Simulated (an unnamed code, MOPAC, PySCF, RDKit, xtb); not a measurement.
Complex: GeH3I (SMILES [GeH3][I]) (first 5 atoms) with CH4 (SMILES C); geometry from B3LYP-D3(BJ)/def2-TZVP, rigid monomers moved along the line of their centres of mass till Ge1···C6 is 4.40 Å.
(charge 0, multiplicity 1):
```xyz
10

Ge    -0.96600     1.13646     0.75836
I      0.21708    -0.99698     0.05100
H      0.06753     2.02845     1.45395
H     -1.50920     1.79795    -0.51394
H     -2.09979     0.74161     1.71024
C      0.13890    -0.00582     4.85821
H      0.51892    -0.59488     4.02492
H      0.51790    -0.41393     5.79408
H      0.46819     1.02745     4.75535
H     -0.94984    -0.04247     4.86233
```

```
level                                                 interaction energy (kJ/mol)  cost
----------------------------------------------------  ---------------------------  ----
UFF                                                                          -3.8     -
GFN-FF                                                                       -3.1     -
AM1                                                                           0.1     -
PM3                                                                           2.3     -
PM6                                                                          -1.4     -
PM7                                                                          -3.4     -
GFN1-xTB                                                                     -5.5     -
GFN2-xTB                                                                     -5.4     -
HF/STO-3G (no counterpoise)                                                  -0.2     -
HF/3-21G (no counterpoise)                                                   -1.6     -
HF/def2-SVPD                                                                  0.4     -
HF/def2-TZVPPD                                                                0.3     -
PBE/def2-TZVPPD                                                              -1.6    ×1
PBE-D3(BJ)/def2-TZVPPD                                                       -4.6    ×1
PBE-D4/def2-TZVPPD                                                           -4.5    ×1
r2SCAN/def2-TZVPPD                                                           -1.8    ×2
r2SCAN-D3(BJ)/def2-TZVPPD                                                    -3.5    ×2
r2SCAN-D4/def2-TZVPPD                                                        -3.2    ×2
B3LYP/3-21G (no counterpoise)                                                -1.7     -
B3LYP/def2-TZVPPD                                                             0.7    ×1
B3LYP-D3(BJ)/def2-TZVPPD                                                     -3.9    ×1
B3LYP-D4/def2-TZVPPD                                                         -3.5    ×1
PBE0/def2-TZVPPD                                                             -1.3    ×1
PBE0-D3(BJ)/def2-TZVPPD                                                      -4.5    ×1
PBE0-D4/def2-TZVPPD                                                          -4.2    ×1
wB97X-V/def2-TZVPPD                                                          -3.7    ×4
wB97M-V/def2-TZVPPD                                                          -3.4    ×4
MP2/def2-SVPD                                                                -3.0     -
MP2/def2-TZVPPD                                                              -3.3  ×0.9
MP2/CBS(def2-SVPD, def2-TZVPPD)                                              -3.4     -
SCS-MP2/def2-SVPD                                                            -2.2     -
SCS-MP2/def2-TZVPPD                                                          -2.4     -
CCSD/def2-SVPD                                                               -2.5     -
CCSD(T)/def2-SVPD                                                            -2.9    ×4
MP2/CBS(def2-SVPD, def2-TZVPPD) + ΔCCSD(T)/def2-SVPD                         -3.4    ×5
```

The rows run from -5.5 (GFN1-xTB) to 2.3 kJ/mol (PM3). In def2-SVPD the value moves HF 0.4, MP2 -3.0, CCSD -2.5, CCSD(T) -2.9, a shift of -3.3 from HF to CCSD(T). From def2-SVPD to def2-TZVPPD MP2 changes by -0.3. The dispersion term adds -3.1 in PBE-D3(BJ), -3.0 in PBE-D4, -1.7 in r2SCAN-D3(BJ). The 6 functionals in def2-TZVPPD without D3 or D4 span 4.4, from wB97X-V to B3LYP.

Counterpoise-corrected where a basis set is named; no monomer relaxation. Rows marked so take none. RDKit's UFF carries no charges.

Frozen-core correlation. Filled d and f shells under p-block atoms count as core. CBS: X⁻³ extrapolation of the correlation energy, Hartree–Fock from the larger set. Rows in 3-21G, STO-3G carry no dispersion term and start afresh at each structure; the Pople sets are all-electron and without relativity. The state reached by AM1, PM3, PM6, PM7 isn't checked; PM7 holds dispersion and hydrogen-bond terms.

Programs: unnamed code; MOPAC for AM1, PM3, PM6, PM7 (differences of heats of formation); PySCF for 3-21G rows, STO-3G rows, the dispersion terms; RDKit for the force fields; xtb for the GFN methods.  In def2 rows elements past Kr take small-core potentials, without spin–orbit coupling.

Costs are rough ratios of core time to PBE/def2-TZVPPD (about 7 s over the structures, on one shared machine); a dash marks a level with no comparable run of its own.
